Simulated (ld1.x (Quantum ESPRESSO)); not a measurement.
# PBEsol TM dataset for copper (Cu), scalar-relativistic all-electron reference.

ld1.x (Quantum ESPRESSO) 7.5 input, shortened:

```
&input
   title='Cu', zed=29., rel=1, dft='PBESOL', iswitch=3,
   config='[Ar] 3d9.5 4s0 4p0'
 /
 &inputp
   pseudotype=2, tm=.true., lloc=2,
   nlcc=.true., new_core_ps=.true., rcore=0.75
 /
3
4S  1  0   0.00   0.00  1.75  1.75  0.0
4P  2  1   0.00   0.00  2.65  2.65  0.0
3D  3  2   9.50   0.00  0.85  0.85  0.0
 &test
   configts(1)='3d9.5 4s0 4p0'
 /
```

Q: Does the generator finish with these settings?

A: Yes, a potential is produced and its reference levels are reproduced.

Q: Estimate the cutoffs (Ry, on a coarse ladder) from which the occupation-weighted sum of valence levels, in a spherical-Bessel basis at the reference potential, stays within 10 and 1 mRy of its value at 400 Ry.

A: 300 Ry and over 300 Ry.

Q: What does a ghost test show?

A: Ghost states, extra bound levels that the all-electron valence spectrum of the same l lacks: s at -602.3 eV, p at -263.0 eV. A true bound ghost makes a file unfit for plane-wave use.

Q: Tests: 3d10 4s1 4p0; 3d10 4s0 4p0; 3d9 4s0 4p0; 3d9 4s2 4p0; 3d8 4s0 4p0; 3d9 4s1 4p1; 3d10 4s0.5 4p0. Which has the largest error in its energy relative to the reference configuration, and how large is it?

A: 3d8 4s0 4p0, with -403 meV (all-electron minus pseudo) on +51.65 eV.

Cost: the calculation behind this took 3.2 s on one thread (processor not recorded).
